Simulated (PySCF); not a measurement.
Isomers of C4H7OPSi, mass 130.000 u with the commonest isotopes. Method used: CAM-B3LYP/def2-SVPD in PySCF (dipole) on a GFN2-xTB geometry, gas phase. One conformer each, none proved a minimum here; rigid rotors.

Question: Order these by radius of gyration √(Σ m r²/M), largest first.
A. `[CH3:1][C:2](=[O:3])[C:4]#[C:5][SiH2:6][PH2:7]` with C5–Si6–P7–H 43° and -50°
B. `CC1=PC=C([SiH3])O1`
C. `O=[P@@]1(C[C@H]1[SiH3])C#C`

Answer: A (2.675 Å), B (2.069 Å), C (1.989 Å).

Question: Order these by rotational constant C, largest first.
A. `Cc1oc([SiH3])cp1`
B. `[CH3:1][C:2](=[O:3])[C:4]#[C:5][SiH2:6][PH2:7]` with C5–Si6–P7–H 43° and -50°
C. `C#C[P@@]1(=O)C[C@H]1[SiH3]`

Answer: C (1065 MHz), A (915.9 MHz), B (564.3 MHz).

Question: Order these by rotational constant B, smallest first.
A. `C([P@]1(C[C@H]1[SiH3])=O)#C`
B. `Cc1oc([SiH3])cp1`
C. `[CH3:1][C:2](=[O:3])[C:4]#[C:5][SiH2:6][PH2:7]` with C5–Si6–P7–H 43° and -50°

Answer: C (600.9 MHz), B (1199 MHz), A (1478 MHz).

```tsv
SMILES	point group	Ia (u·Å²)	Ib (u·Å²)	Ic (u·Å²)	κ	μa (D)	μb (D)	μc (D)
Cc1oc([SiH3])cp1	–	139.33	421.38	551.79	-0.79	0.42	0.74	0.01
C#C[P@@]1(=O)C[C@H]1[SiH3]	C1	211.73	341.91	474.46	-0.38	2.97	2.37	1.73
CC(=O)C#C[SiH2]P	C1	123.38	841.05	895.59	-0.98	0.78	2.23	1.56
```

Timing: 3 timed runs behind this (TDDFT CAM-B3LYP/def2-SVPD; inputs of 14 atoms) took 39 to 74 s of wall time each, on one thread of various Arm Neoverse processors. The hosts were shared with other jobs.
